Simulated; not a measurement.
Tl4+, 77 electrons, occupied as [Kr] 4d10 4f14 5s2 5p4 5d9 6d2 (not the ground configuration).

Calculated with a radial shooting solver on a logarithmic mesh with Libxc functionals: Dirac Kohn-Sham, PBE, spin-unpolarised, spherical densities, finite nucleus; open shells fill j = l - 1/2 first; Fermi nuclear charge, rms radius 5.4759 fm.

Energy parts (hartree):
| part | energy |
|---|---|
| total | -20272.2012 |
| kinetic | 23470.9882 |
| electron-nucleus | -51021.0617 |
| Hartree | 7657.0117 |
| exchange-correlation | -379.1394 |

Orbitals (lengths in bohr, moments of r in powers of bohr; r(max) is where P^2 peaks; r(90%) holds 90 % of the orbital's charge):
orbital  occ.  eigenvalue (hartree)   r(max)   <1/r>  r(90%)
1s1/2       2             -3142.233  0.01003   99.36  0.0299
2s1/2       2             -561.1451  0.05837   24.52   0.107
2p1/2       2             -538.9590  0.04279   24.49  0.0934
2p3/2       4             -463.0492  0.05039   19.69   0.105
3s1/2       2             -135.8652   0.1642   8.998   0.261
3p1/2       2             -125.8115   0.1530   8.913   0.252
3p3/2       4             -108.9353   0.1684   7.659   0.275
3d3/2       4             -92.27034   0.1309   7.558   0.248
3d5/2       6             -88.66568   0.1351   7.276   0.254
4s1/2       2             -32.29061   0.3694   3.817   0.562
4p1/2       2             -27.94922   0.3671   3.709   0.571
4p3/2       4             -23.84432   0.3984   3.275   0.619
4d3/2       4             -16.74015   0.3902   3.077   0.645
4d5/2       6             -15.97353   0.3997   2.978   0.661
5s1/2       2              -7.21954   0.8052   1.593    1.23
4f5/2       6              -6.79944   0.3555   2.632   0.736
4f7/2       8              -6.62947   0.3600   2.594   0.746
5p1/2       2              -5.73397   0.8439   1.477    1.32
5p3/2       2              -4.94776   0.9179   1.326    1.44
5d3/2       4              -2.82682    1.052   1.083    1.77
5d5/2       5              -2.72239    1.079   1.052    1.82
6s1/2       0              -2.05256    1.794  0.6739    2.75
6p1/2       0              -1.64695    1.993  0.5959    3.10
6p3/2       0              -1.50670    2.168  0.5454    3.34
6d3/2       2              -0.99139    2.830  0.4204    4.30
6d5/2       0              -0.97425    2.884  0.4132    4.37

The highest occupied level is 6d3/2 at -26.977 eV. The configuration is held as typed, so some empty levels lie below it. Summed over all electrons, <r^2> = 49.78 bohr^2, which gives a Langevin (diamagnetic) susceptibility term of -39.4 x 10^-6 cm^3/mol. The electron density at the nucleus is 2.523e+06 e/bohr^3.

Cost: the calculation behind this took 0.19 s of wall time on one thread (processor not recorded).
